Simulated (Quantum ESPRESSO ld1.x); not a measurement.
Values are calculated unless marked as measured or tabulated.
Input (ld1.x (Quantum ESPRESSO 7.5)):

```
 &input
    zed=57.0,
    iswitch=1,
    rel=0,
    lsd=1,
    dft='PZ',
    config='[Xe] 5d2',
    latt=1,
    prefix='ld1',
    max_out_wfc=37,
    file_charge='ld1.rho',
 /
```

Command: `OMP_NUM_THREADS=1 ld1.x < ld1.in > ld1.out`

It prints (banner and zero overlaps left out):

```
     Program LD1 v.7.5 starts

     --------------------------- All-electron run ----------------------------

     atomic number is 57.00
     dft =PZ   lsd =1 sic =0 latt =1  beta=0.20 tr2=1.0E-14
     Exchange-correlation= PZ
                           (   1   1   0   0   0   0   0)
     mesh =1957 r(mesh) =  99.97786 a.u. xmin = -7.00 dx = 0.00800
     1 Ry =  13.60569312 eV

     n l     nl                  e(Ry)          e(Ha)          e(eV)
     1 0     1S 1( 1.00)     -2711.5697     -1355.7848    -36892.7848
     2 0     2S 1( 1.00)      -419.9805      -209.9903     -5714.1260
     2 1     2P 1( 3.00)      -396.9689      -198.4845     -5401.0375
     3 0     3S 1( 1.00)       -90.0304       -45.0152     -1224.9254
     3 1     3P 1( 3.00)       -80.1095       -40.0548     -1089.9459
     4 0     4S 1( 1.00)       -18.3188        -9.1594      -249.2396
     4 1     4P 1( 3.00)       -14.6530        -7.3265      -199.3636
     3 2     3D 1( 5.00)       -61.5712       -30.7856      -837.7187
     5 0     5S 1( 1.00)        -2.9827        -1.4914       -40.5817
     5 1     5P 1( 3.00)        -1.9907        -0.9954       -27.0853
     4 2     4D 1( 5.00)        -8.2332        -4.1166      -112.0184
     5 2     5D 1( 2.00)        -0.6643        -0.3322        -9.0387
     1 0     1S 2( 1.00)     -2711.5697     -1355.7849    -36892.7858
     2 0     2S 2( 1.00)      -419.9767      -209.9883     -5714.0739
     2 1     2P 2( 3.00)      -396.9660      -198.4830     -5400.9972
     3 0     3S 2( 1.00)       -90.0279       -45.0139     -1224.8920
     3 1     3P 2( 3.00)       -80.1070       -40.0535     -1089.9119
     4 0     4S 2( 1.00)       -18.3133        -9.1566      -249.1646
     4 1     4P 2( 3.00)       -14.6474        -7.3237      -199.2877
     3 2     3D 2( 5.00)       -61.5680       -30.7840      -837.6747
     5 0     5S 2( 1.00)        -2.9438        -1.4719       -40.0525
     5 1     5P 2( 3.00)        -1.9458        -0.9729       -26.4746
     4 2     4D 2( 5.00)        -8.2268        -4.1134      -111.9312
     5 2     5D 2( 0.00)        -0.6275        -0.3137        -8.5376

     final scf error:  4.7E-15 reached in  41 iterations

     Etot =  -16434.856649 Ry,   -8217.428324 Ha, -223607.616082 eV
     Total magnetization:    2.00 Bohr mag.

     Ekin =   16426.386308 Ry,    8213.193154 Ha,  223492.371232 eV
     Encl =  -38892.113618 Ry,  -19446.056809 Ha, -529154.162796 eV
     Eh   =    6412.125844 Ry,    3206.062922 Ha,   87241.416499 eV
     Exc  =    -381.255183 Ry,    -190.627591 Ha,   -5187.241017 eV
```

Run on one thread of a shared host, so times are rough (Intel(R) Xeon(R) Processor @ 2.60GHz): 0.73 s of CPU time, 0.76 s wall, 41 iterations on 1957 mesh points.
